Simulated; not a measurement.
Computed with an electronic-structure code on PBE0-D4/def2-TZVP structures; ΔE is electronic, products minus reactants. CBS: MP2 limit from def2 TZ/QZ plus the TZ coupled-cluster correction, frozen cores. This one scheme is used for every species, atoms too. For atomizations the MP2-based limit and the directly extrapolated one differ by several kJ/mol either way, and by 10 to 25 for some Ge, Se and Sn compounds, so smaller differences from it don't rank the levels. Open shells (•) are unrestricted, without spin–orbit coupling. Spin–orbit coupling would lower the free atoms: a little for B, C, O.

Reaction (atomization): `C[O+]1[BH2-][O+](C)[BH2-]1` → 2 B• + 2 C• + 10 H• + 2 O•

```csv
species,CCSD(T)/def2-SVP energy (Eh)
`C[O+]1[BH2-][O+](C)[BH2-]1`,-281.43429
B•,-24.55830
C•,-37.71541
H•,-0.49928
O•,-74.83747
```

**Question.** Work out ΔE.

**Answer.** ΔE = 10 × (-0.49928) + 2 × (-24.55830) + 2 × (-37.71541) + 2 × (-74.83747) − (-281.43429) = 2.21913 Eh = +5826.3 kJ/mol. CCSD(T)/CBS gives +6058.0 kJ/mol.

**Question.** What do rigid-rotor, harmonic-oscillator terms from PBE0-D4/def2-TZVP frequencies (298.15 K, 1 bar) make of the CCSD(T)/CBS value? (Best estimate.)

**Answer.** The calculation gave: ΔZPE = -349.4 kJ/mol, ΔH = +5785.2 kJ/mol, ΔS = 1750 J/(mol·K), ΔG = +5263.5 kJ/mol. Open shells count their whole term as degenerate.

Largest T1 diagnostic among the species: 0.014.

In def2-TZVPP, CCSD(T) changes the Hartree–Fock value by +1383.2 kJ/mol (the triples alone add +74.2 kJ/mol) and MP2 by +1470.5 kJ/mol; breaking electron pairs costs correlation energy, which Hartree–Fock lacks. The D4 term adds +48.0 kJ/mol with B3LYP and +25.4 kJ/mol with PBE0; it sums over pairs of atoms, weighted by their polarisabilities, and B3LYP, whose exchange is more repulsive, gets the larger term.

B3LYP here is the variant with VWN-RPA as its local correlation; programs differ in this.

Wall times of runs on species here (16 atoms): PBE0-D4/def2-TZVPP single point, 3.9 s; CCSD(T)/def2-SVP single point, 13 s; PBE0-D4/def2-TZVP relaxation, 35 s; PBE0-D4/def2-TZVP vibrational analysis, 4 min; CCSD(T)/def2-TZVPP single point, 11 min. They ran on 4 threads of Intel Xeon Platinum 8488C. The hosts were shared, and the program was a development build.
